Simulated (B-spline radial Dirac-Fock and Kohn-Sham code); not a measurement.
**Ac⁴⁸⁺: scattering cross sections and density moments**

System: Ac⁴⁸⁺ in the configuration [Kr] 4d5.

These are calculated numbers from a B-spline atomic structure program; the model is configuration-average Dirac-Fock orbitals.

| Property | Result |
| --- | --- |
| Sum of ⟨r⟩ | 7.330 bohr |
| Sum of ⟨r²⟩ | 2.030 bohr² |
| Sum of ⟨1/r⟩ | 654.41 per bohr |
| Langevin diamagnetic susceptibility | -1.61 × 10⁻⁶ cm³/mol |
| Lamb shielding (α²/3)Σ⟨1/r⟩ | 11620 ppm |

Coherent scattering is the Thomson cross section weighted by f₀², without anomalous dispersion; incoherent scattering is Klein-Nishina weighted by S. The Lamb formula is the non-relativistic shielding expression. Electron correlation is left out. A dash stands where the photon energy is too low for the impulse approximation behind that column.

```tsv
hν (keV)	coherent (b)	incoherent (b)	incoherent per electron (b)
2	1108	–	–
5	1055	–	–
8.0478	968.4	–	–
30	385.3	8.280	0.202
100	72.18	14.15	0.345
200	22.38	14.11	0.344
500	4.257	11.21	0.273
1000	1.131	8.461	0.206
```

Incoherent scattering overtakes coherent scattering between 200 and 500 keV.
